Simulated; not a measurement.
Mean bond length (Å) of eight silicon and germanium compounds: PBE-D3(BJ) beside B3LYP-D3(BJ), computed with an electronic-structure code for isolated molecules in the bases named; differences from unrounded values. The eight are the first of their class met in an unordered collection, after screening for sound electronic states; none was chosen by its value. Each level has its own optimised geometry.

```
molecule                                                        basis  B3LYP-D3(BJ)  PBE-D3(BJ)  difference
-----------------------------------------------------------  --------  ------------  ----------  ----------
C4H5ClSi, SMILES C1=CC(=C[SiH2]1)Cl                          def2-SVP         1.450           ?           ?
C₂H₈FNSi₂, SMILES F[C@H]([SiH3])/N=C\[SiH3]                  def2-SVP         1.468           ?           ?
ClGeH6NSi, SMILES Cl[SiH2][NH][GeH3]                         def2-SVP         1.588       1.597       0.009
Ge(F)2(Br)(NH2) (BrF2GeH2N), SMILES [NH2][Ge]([F])([F])[Br]  def2-SVP         1.598       1.609       0.011
Si(All)(F)(H)2 (C₃H₇FSi), SMILES C=CC[SiH2]F                 def2-SVP         1.347           ?           ?
C₄H₁₀Si₂, SMILES [SiH2](CC)[SiH2]C#C                         def2-SVP         1.427       1.435       0.008
C4H12Si2, SMILES C(/[SiH3])=C\[SiH2]CC                       def2-SVP         1.395       1.404       0.009
C₃H₈O₂Si, SMILES COC[SiH2]C=O                                def2-SVP         1.347       1.356       0.009
```

Q: Fill in the missing entries. (An estimate is asked for; the answer gives what the named calculation found.)

A: 
- C4H5ClSi, SMILES C1=CC(=C[SiH2]1)Cl, PBE-D3(BJ): 1.457
- C4H5ClSi, SMILES C1=CC(=C[SiH2]1)Cl, difference: 0.007
- Si(All)(F)(H)2 (C₃H₇FSi), SMILES C=CC[SiH2]F, PBE-D3(BJ): 1.356
- Si(All)(F)(H)2 (C₃H₇FSi), SMILES C=CC[SiH2]F, difference: 0.009
- C₂H₈FNSi₂, SMILES F[C@H]([SiH3])/N=C\[SiH3], PBE-D3(BJ): 1.478
- C₂H₈FNSi₂, SMILES F[C@H]([SiH3])/N=C\[SiH3], difference: 0.010

PBE-D3(BJ) lies below B3LYP-D3(BJ) in 0 and above it in 8 of the eight; the mean signed difference is 0.009 and the largest 0.011 Å.
